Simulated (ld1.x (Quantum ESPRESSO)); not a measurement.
# Cutoff test, plutonium, PAW

* Element: Pu (Z = 94)
* Generator: ld1.x (Quantum ESPRESSO) 7.5
* Type: PAW
* Functional: PBEsol
* Relativity: scalar-relativistic
* Frozen core: [Xe] 4f14 5d10
* Valence charge: 16
* Reference configuration: 5f5.5 6s2 6p6 6d0.5 7s2 7p0
* Partial waves: 6s (bound): rcut 1.95, rcutus 2.50 bohr; 7s (bound): rcut 1.95, rcutus 2.50 bohr; 6p (bound): rcut 2.95, rcutus 3.60 bohr; 7p (bound, empty): rcut 2.95, rcutus 3.60 bohr; 6d (bound): rcut 4.15, rcutus 4.35 bohr; 6d channel at 1.6 Ry: rcut 4.15, rcutus 4.35 bohr; 5f (bound): rcut 1.55, rcutus 1.85 bohr; 5f channel at 0.55 Ry: rcut 1.55, rcutus 1.85 bohr
* Local potential: all-electron potential smoothed inside 3.45 bohr (lloc = -2)
* Core correction: Bessel-smoothed model core inside 1.00 bohr
* Augmentation charge: PSQ, inside the norm-conserving radii

The pseudo-atom Hamiltonian at the reference potential is diagonalised in spherical Bessel functions j_l(qr) that vanish at 20 bohr, with q² up to the cutoff. All-electron valence levels (Ry): 6s -3.7160, 7s -0.3062, 6p -1.7320, 7p -0.0760, 6d -0.1309, 5f -0.2604.

Task: How do the lowest levels (Ry) of each channel move with the cutoff, and are there ghosts?

Result:

| cutoff (Ry) | s #1 | s #2 | s #3 | p #1 | p #2 | p #3 | d #1 | d #2 | f #1 | Σ f·Δε (mRy) |
| --- | --- | --- | --- | --- | --- | --- | --- | --- | --- | --- |
| 8 | -3.7128 | -0.2745 | 0.0062 | -1.7318 | -0.0621 | 0.0570 | -0.1309 | 0.0532 | 0.0956 | 2029.3 |
| 15 | -3.7157 | -0.3050 | 0.0019 | -1.7320 | -0.0757 | 0.0515 | -0.1309 | 0.0531 | 0.0953 | 1959.7 |
| 25 | -3.7160 | -0.3061 | 0.0018 | -1.7320 | -0.0759 | 0.0514 | -0.1309 | 0.0531 | -0.1344 | 693.7 |
| 45 | -3.7160 | -0.3062 | 0.0017 | -1.7320 | -0.0759 | 0.0514 | -0.1309 | 0.0531 | -0.2594 | 6.1 |
| 60 | -3.7160 | -0.3062 | 0.0017 | -1.7320 | -0.0759 | 0.0514 | -0.1309 | 0.0531 | -0.2601 | 1.9 |
| 90 | -3.7160 | -0.3062 | 0.0017 | -1.7320 | -0.0759 | 0.0514 | -0.1309 | 0.0531 | -0.2604 | 0.3 |
| 400 | -3.7160 | -0.3062 | 0.0017 | -1.7320 | -0.0759 | 0.0514 | -0.1309 | 0.0531 | -0.2605 | 0.0 |

Result: no extra level below or beside the all-electron valence levels (s, p, d, f tested); 10 mRy is reached at 40 Ry and 1 mRy at 70 Ry.

Test run stopped at test 1 of 7 (negative rho).

The calculation behind this needed 1.8 s of wall time on one thread (processor not recorded).
